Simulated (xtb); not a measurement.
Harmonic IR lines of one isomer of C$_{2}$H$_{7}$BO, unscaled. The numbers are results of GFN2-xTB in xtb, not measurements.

wavenumber (cm⁻¹): 627 (m), 792 (w), 912 (m), 939 (m), 1183 (vs), 1319 (vs), 1386 (w), 1394 (w), 3008 (m), 3016 (m), 3036 (w), 3046 (w), 3054 (w)

Q: Which structure gives these lines?
A. `CB(C)O`
B. `CCBO`
C. `BCOC`
D. `B[C@@H](C)O`

A: A, `CB(C)O`
